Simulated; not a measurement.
Ionisation ladder of protactinium, from Pa VI to Pa XV. Each ion is in the ground configuration listed by NIST, and IE = E(next ion) - E(this ion). Method: scalar-relativistic Kohn-Sham, BLYP, spin-polarised, spherical densities, finite nucleus; open shells are filled with parallel spins first (spin-orbit coupling, left out, can overturn this in heavy ions); Fermi nuclear charge, rms radius 5.6995 fm; computed with a radial shooting solver on a logarithmic mesh with Libxc functionals.

| species | configuration | IE, Delta-SCF (eV) | -e(HOMO) (eV) | HOMO | IE, NIST (eV) | kind | error (eV) |
|---|---|---|---|---|---|---|---|
| Pa VI | [Rn] | 75.890 | 69.766 | 6p | 72 | theory | +3.890 |
| Pa VII | [Hg] 6p5 | 88.404 | 82.154 | 6p down | 85 | theory | +3.304 |
| Pa VIII | [Hg] 6p4 | 101.20 | 94.807 | 6p down | 99 | theory | +2.3 |
| Pa IX | [Hg] 6p3 | 117.42 | 110.69 | 6p up | 111 | theory | +6.4 |
| Pa X | [Hg] 6p2 | 131.15 | 124.33 | 6p up | 137 | theory | -5.8 |
| Pa XI | [Hg] 6p1 | 145.01 | 138.15 | 6p up | 153 | theory | -8.0 |
| Pa XII | [Hg] | 190.85 | 182.99 | 6s | 187 | theory | +3.9 |
| Pa XIII | [Xe] 4f14 5d10 6s1 | 208.49 | 200.41 | 6s up | 203 | theory | +5.5 |
| Pa XIV | [Xe] 4f14 5d10 | 295.50 | 283.34 | 5d | 292 | theory | +3.5 |
| Pa XV | [Xe] 4f14 5d9 | 320.42 | 308.09 | 5d down | 316 | theory | +4.4 |

Reference values: NIST Atomic Spectra Database (exp. = measured, semi-emp. = semi-empirical, theory = theoretical value adopted there). Errors are taken from the NIST values before rounding. The ionisation energy per charge of the ion left behind rises most, in proportion, at Pa XIV ([Xe] 4f14 5d10), from 16.037 to 21.107 eV. Open shells are spherical and high-spin; term and fine-structure splittings are not resolved. Spin-orbit splitting is averaged out at the scalar-relativistic level.

Run times: 11 timed runs behind this took 0.28 to 3.9 s of wall time each (median 0.3 s), on one thread (processor not recorded).
